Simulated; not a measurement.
One group Y is varied and pulled off as a radical: Y-Bi(OH)2. Isolated molecules, 0 K electronic values unless said otherwise. Each species was relaxed from one start; no search for lower structures was made at this level. In the def2 sets, heavy atoms carry core potentials. Strings in code marks are SMILES.

Quantity: electronic energy of isomers of C4H11BiO2 relative to `C[C](C)(C)[Bi]([OH])[OH]`, in kJ/mol.

Species formed or compared: `CCC[CH2][Bi]([OH])[OH]` (neutral, multiplicity 1), with this geometry (Å):

```xyz
18

C     -2.7065     0.8556    -0.1112
C     -1.6400    -0.2018     0.1241
C     -0.2497     0.3865     0.3439
C      0.8290    -0.6562     0.5853
Bi     2.9079     0.2891     0.6560
O      3.8865    -1.4853     0.1215
O      2.6557     1.1703    -1.2356
H     -2.7933     1.5347     0.7522
H     -2.4666     1.4737    -0.9911
H     -3.6962     0.4050    -0.2799
H     -1.6027    -0.8938    -0.7360
H     -1.9122    -0.8235     0.9953
H      0.0304     1.0025    -0.5295
H     -0.2918     1.0890     1.1973
H      0.6680    -1.2185     1.5204
H      0.8658    -1.3940    -0.2360
H      3.2819    -2.0895    -0.3270
H      2.2338     0.5561    -1.8497
```

Question: Predict the electronic energy of isomers of C4H11BiO2 relative to `C[C](C)(C)[Bi]([OH])[OH]` from PBE-D3(BJ)/def2-TZVP // PBE0-D3(BJ)/def2-SVP.

Answer: 13.13 kJ/mol.
